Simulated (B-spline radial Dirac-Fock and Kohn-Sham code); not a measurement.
**X-ray emission lines of Rn¹⁶⁺**

System: the Rn¹⁶⁺ ion in the configuration [Xe] 4f14 5d2.

Model: Dirac-Fock energy differences between relaxed states, corrected for Breit and QED terms. Program: a radial atomic solver. A line energy is the difference of two single-hole energies; the list is a selection of electric-dipole transitions between resolved j subshells. No correlation.

| line | energy (eV) | wavelength (Å) |
| --- | --- | --- |
| K-O3 | 98313.2 | 0.12611 |
| K-O2 | 98274.8 | 0.12616 |
| Kβ2' | 97609.6 | 0.12702 |
| Kβ2'' | 97451.4 | 0.12723 |
| Kβ1 | 94862.4 | 0.13070 |
| Kβ3 | 94240.7 | 0.13156 |
| Kα1 | 83781.6 | 0.14799 |
| Kα2 | 81062.3 | 0.15295 |
| Lγ4 | 17975.2 | 0.68975 |
| L1-O2 | 17936.9 | 0.69122 |
| Lγ3 | 17271.7 | 0.71785 |
| L2-O1 | 17153.2 | 0.72280 |
| Lγ2 | 17113.5 | 0.72448 |
| Lγ1 | 16780.7 | 0.73885 |
| Lγ5 | 16245.3 | 0.76320 |
| Lβ3 | 14524.4 | 0.85362 |
| Lβ7 | 14433.9 | 0.85898 |
| Lβ1 | 14321.4 | 0.86573 |
| Lβ2 | 14091.0 | 0.87988 |
| Lβ15 | 14061.4 | 0.88173 |
| Lβ4 | 13902.8 | 0.89179 |
| Lβ6 | 13526.0 | 0.91664 |
| Lη | 12853.6 | 0.96459 |
| Lα1 | 11730.3 | 1.0570 |
| Lα2 | 11602.1 | 1.0686 |
| Lℓ | 10134.3 | 1.2234 |
| M1-O3 | 4397.3 | 2.8196 |
| M1-O2 | 4359.0 | 2.8444 |
| M2-O1 | 3974.8 | 3.1193 |
| M1-N3 | 3693.8 | 3.3566 |

Values without a named source are computed, but for edge energies of neutral atoms, which are taken from tables.
